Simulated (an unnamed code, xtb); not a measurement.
CHBNSe: 9 structures ranked

9 gas-phase structures of CHBNSe, found in a search over its isomers (lower ones may exist). Each was relaxed with GFN2-xTB:

A. `N#CB[Se]`, a doublet
B. `[Se]C1=NB1`, a doublet
C. a doublet given by its coordinates
D. `[B]=NC=[Se]`, a doublet
E. `B1N=[C][Se]1`, a doublet
F. `[C]#[N+][BH-]=[Se]`, a doublet
G. a doublet given by its coordinates
H. `[N]=CB=[Se]`, a doublet
I. `[Se]B1C=N1`, a doublet

G (Å):

```yaml
atoms:
  - { symbol: C, position_ang: [-0.4026, -1.2112, -1.2128] }
  - { symbol: B, position_ang: [0.7572, -0.0898, 0.7377] }
  - { symbol: N, position_ang: [0.1514, -0.5557, -0.3467] }
  - { symbol: Se, position_ang: [1.5505, 0.6026, 2.1220] }
  - { symbol: H, position_ang: [-0.7570, -0.8595, -2.1677] }
```

Close contacts (Å): C1–N3 1.22, B2–N3 1.33, B2–Se4 1.74, C1–H5 1.08.

C (Å):

```xyz
5

C     0.9468    0.3038    0.4602
B    -0.4905   -1.0183   -1.1387
N     0.2137   -0.4211   -0.2621
Se    1.6350    0.5177    2.0169
H    -1.1210   -1.5548   -1.9189
```

Close contacts (Å): C1–N3 1.26, C1–Se4 1.72, B2–N3 1.27, B2–H5 1.14.

Which do you expect lowest at r2SCAN-D4/def2-SVP, and how would the others follow?

Calculated order at r2SCAN-D4/def2-SVP: A (0.0), G (18.8), F (20.3), I (35.1), H (77.6), C (85.5), B (89.0), E (148.5), D (185.5) kJ/mol. Less than 1 kcal/mol parts G and F; C and B, so the order within those pairs means little.

Energies above the lowest of each column, in kJ/mol; the last columns are at PBE-D3(BJ)/def2-SVP geometries and were run for some of them only (a dash: not run or not comparable):

| structure | GFN2-xTB | HF/STO-3G | r2SCAN-D4/def2-SVP | PBE-D3(BJ)/def2-SVP | CCSD(T)/def2-SVP + ΔMP2/def2-TZVPP |
| --- | --- | --- | --- | --- | --- |
| A | 6.8 | 0.0 | 0.0 | 0.0 | 0.0 |
| G | 17.6 | 141.8 | 18.8 | 17.3 | 69.9 |
| F | 35.5 | 16.7 | 20.3 | 26.2 | 27.4 |
| I | 59.7 | 113.0 | 35.1 | 31.7 | 82.4 |
| H | 133.8 | 92.7 | 77.6 | 82.6 | – |
| C | 0.0 | 203.7 | 85.5 | – | – |
| B | 55.2 | 180.1 | 89.0 | – | – |
| E | 157.4 | 274.7 | 148.5 | – | – |
| D | 128.0 | 264.9 | 185.5 | – | – |

CCSD(T)/def2-SVP + ΔMP2/def2-TZVPP puts A lowest of those it was run on; GFN2-xTB picks C. CCSD(T)/def2-SVP + ΔMP2/def2-TZVPP orders those it was run on as A (0.0), F (27.4), G (69.9), I (82.4) kJ/mol. Some further structures that were screened fall inside this span and aren't listed. Flexible structures stand in one conformer each, not always the lowest. Frequencies (PBE-D3(BJ)/def2-SVP) were run for A, F, G, I alone. Open shells are spin-unrestricted, some with notable spin contamination. ΔMP2 is the change of the MP2 energy from the smaller to the larger basis.

Over these structures GFN2-xTB departs from r2SCAN-D4/def2-SVP by 34.4 kJ/mol on average once a common shift is removed. The r2SCAN-D4/def2-SVP energy: about 7.2 s on a shared host (unnamed code).

Hardware for the timed runs behind this: one thread of Intel Xeon at 2.5 GHz (Skylake/Cascade Lake). The machines were shared, and the unnamed code was a development build.
